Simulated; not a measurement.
Values are calculated unless marked as measured or tabulated.
All-electron atom: neutral berkelium in [Rn] 5f9 7s2. Level of theory: scalar-relativistic Kohn-Sham, exchange-only LDA, spin-polarised, spherical densities, point nucleus; open shells are filled with parallel spins first (spin-orbit coupling, left out, can overturn this in heavy ions) (a radial shooting solver on a logarithmic mesh with Libxc functionals).

Radial electron density D(r) = 4 pi r^2 rho(r):

```
   r/bohr * D(r) (the largest magnitude, 189, reaches the edge; | marks zero)
 0.001888 |                 *
   0.0026 |                       *
 0.003581 |                              *
 0.004971 |                                     *
 0.006845 |                                        *
 0.009502 |                                        *
  0.01309 |                                    *
  0.01817 |                                    *
  0.02502 |                                            *
  0.03445 |                                                      *
  0.04782 |                                                    *
  0.06586 |                                            *
  0.09143 |                                                  *
   0.1259 |                                                   *
   0.1734 |                                   *
   0.2407 |                                      *
   0.3315 |                                 *
   0.4601 |               *
   0.6337 |            *
   0.8727 |        *
    1.211 |    *
    1.668 |  *
    2.316 |*
    3.189 *
    4.427 *
    6.097 *
    8.396 *
    11.66 *
```

D(r) has 4 maxima, at r = 0.00766, 0.0392, 0.110, 0.269 bohr, and minima at 0.0159, 0.0691, 0.192 bohr, inside which lie 1.82, 10.76, 30.16 electrons.

Timing: the run behind this took 3.1 s (wall time) on one thread (processor not recorded).
